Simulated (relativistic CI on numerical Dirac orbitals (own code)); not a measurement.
A reference radial Dirac CI calculation of No XXVIII gave the lowest total energy -36364.35364 Ha in 60 SCF steps, from this input:

```
atom No  Z=102  charge=27  electrons=75
nucleus A=259  rms_radius_fm=5.8989
hamiltonian dirac-coulomb  breit=on  qed=on  c_scale=1
orbitals kli  potential=per-configuration
slater_scale 1
correlation none
mixing on
grid step=0.0125 r_max=9.3
scf mixing=0.4 start=green max_iterations=150 tolerance=2e-08 node_fill=0.05
configurations
  [Xe] 4f14 5d7
  [Kr] 4d10 4f14 5s2 5p5 5d8
  [Kr] 4d10 4f14 5s2 5p4 5d9
  [Xe] 4f14 5d6 6s
  [Kr] 4d10 4f14 5s 5p6 5d8
end
```

One setting was then changed (and the iteration limit cut to 95), and the output read:

```
error: configuration [Xe] 4f14 5d7 has 75 electrons, the ion has 76
end: refused
```

Problem. Which setting was changed?
A. charge
B. start potential
C. SCF mixing
D. grid step

Solution. A. The charge 26. This setting is bad on purpose; its numbers may not be properties of the ion.
